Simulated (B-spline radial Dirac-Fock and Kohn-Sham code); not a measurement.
# X-ray scattering factor of Db³⁶⁺

System: the Db³⁶⁺ ion, [Xe] 4f14 5d1 (predicted ground configuration).

Model: Dirac-Fock orbitals of the configuration average with a finite nucleus. Program: an atomic code on a B-spline grid. f₀ is the Fourier transform of the spherical electron density, S the Waller-Hartree incoherent function, and s = sin θ/λ. The electron scattering factor follows from the Mott-Bethe formula f_e = 0.023934 Å⁻¹·(Z − f₀)/s².

```csv
s (Å⁻¹),f₀,S,f_e (Å)
0,69.000,0.000,–
0.05,68.890,0.093,345.703
0.1,68.562,0.370,87.211
0.15,68.021,0.819,39.335
0.2,67.278,1.426,22.571
0.25,66.345,2.169,14.803
0.3,65.238,3.025,10.574
0.35,63.976,3.973,8.015
0.4,62.577,4.988,6.346
0.45,61.063,6.050,5.193
0.5,59.455,7.143,4.360
0.6,56.045,9.369,3.255
0.7,52.507,11.593,2.564
0.8,48.978,13.783,2.095
0.9,45.565,15.919,1.756
1,42.339,17.982,1.500
1.1,39.344,19.951,1.299
1.2,36.593,21.806,1.137
1.4,31.803,25.145,0.894
1.6,27.848,28.046,0.721
1.8,24.573,30.645,0.594
2,21.861,33.054,0.497
2.5,17.068,38.529,0.337
3,14.293,43.337,0.241
3.5,12.500,47.343,0.181
4,11.011,50.488,0.141
5,8.352,54.881,0.093
6,6.458,57.886,0.066
```

f₀ starts at the number of electrons, 69, and has fallen to half at s ≈ 1.29 Å⁻¹. The sum of ⟨r²⟩ over the electrons is 5.982 bohr². For an ion f_e diverges as s goes to zero, because of the net charge.

Values without a named source are computed, but for edge energies of neutral atoms, which are taken from tables.
